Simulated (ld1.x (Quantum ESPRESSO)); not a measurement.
# Pseudopotential generation for carbon: PAW, PBE, scalar-relativistic.

```
Element                 : C (Z = 6)
Generator               : ld1.x (Quantum ESPRESSO) 7.5
Type                    : PAW
Functional              : PBE
Relativity              : scalar-relativistic
Frozen core             : [He]
Valence charge          : 4
Reference configuration : 2s2 2p2
Partial waves           : 2s (bound): rcut 1.15, rcutus 1.40 bohr; 2s channel at 0.05 Ry: rcut 1.15, rcutus 1.40 bohr; 2p (bound): rcut 2.50, rcutus 3.15 bohr; 2p channel at 0.05 Ry: rcut 2.50, rcutus 3.15 bohr; 3d channel at -0.1 Ry: rcut 2.85, rcutus 3.25 bohr; 3d channel at 1.55 Ry: rcut 2.85, rcutus 3.25 bohr
Local potential         : all-electron potential smoothed inside 1.05 bohr (lloc = -1)
Core correction         : a·sin(br)/r model core, default radius (ld1.x builds one for every PAW set, though the input has nlcc=.false.)
Augmentation charge     : BESSEL, radius 1.10 bohr
```

All-electron outer shells of the reference configuration (PBE, scalar-relativistic, ld1.x):

```json
{"shell": "1s", "level (eV)": "-273.38", "outermost node (bohr)": "–", "outermost maximum (bohr)": "0.17"}
{"shell": "2s", "level (eV)": "-13.75", "outermost node (bohr)": "0.38", "outermost maximum (bohr)": "1.22"}
{"shell": "2p", "level (eV)": "-5.29", "outermost node (bohr)": "–", "outermost maximum (bohr)": "1.20"}
```

Task: Is the overlap operator S = 1 + Σ q|β⟩⟨β| positive definite (Bessel basis up to 400 Ry)?

Result: No: its lowest eigenvalue is -1.398, in the p channel, so the generalised eigenproblem breaks down once the basis is large enough.

Test run stopped at test 1 of 7 (negative rho).

The ghost test of this file was not conclusive. Its overlap operator is not positive definite in a basis up to 400 Ry (lowest eigenvalue p -1.40), so the file is unfit for use: the generalised eigenproblem breaks down once the basis is large enough, and its test numbers describe a broken file.

Cost: the calculation behind this needed 0.78 s (wall time) on one thread (processor not recorded).
